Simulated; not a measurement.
Values are calculated unless marked as measured or tabulated.
Polarisability of neutral fermium, [Rn] 5f12 7s2, at imaginary frequency. Level of theory: scalar-relativistic Kohn-Sham, LDA (Slater exchange, Perdew-Wang correlation), spin-unpolarised, spherical densities, finite nucleus; Fermi nuclear charge, rms radius 5.89 fm (estimated from 0.836 A^(1/3) + 0.57 fm) (a radial shooting solver on a logarithmic mesh with Libxc functionals). Response by self-consistent Sternheimer equations with the Hartree and adiabatic LDA kernel, the relativistic mass of each level held fixed and spin-orbit coupling left out.

w (hartree)  alpha1(iw) (bohr^3)
0.00266                    109.1
0.0143                     108.2
0.0360                     103.1
0.0697                     89.87
0.118                      68.74
0.186                      46.66
0.280                      29.66
0.413                      18.67
0.605                      12.00
0.892                      7.829
1.35                       4.989
2.12                       2.932
3.59                       1.478
6.94                      0.5628
17.5                      0.1243

Static values: alpha1 = 109.2 bohr^3 (16.17 angstrom^3; uncoupled 194.0). C6 = 1502, triple-dipole C9 = 114900 atomic units. One-pole (London) frequency 4 C6 / (3 alpha1^2) = 0.168 hartree, against 0.156 for minus the highest occupied eigenvalue. Recommended static value: 113 bohr^3 (Schwerdtfeger and Nagle, 2023 table).

Beside tabulated values, note that spin-unpolarised runs miss the spin-polarisation part of the exchange energy of open shells.

Timing: the calculation behind this took 2.1 s on one thread (processor not recorded).
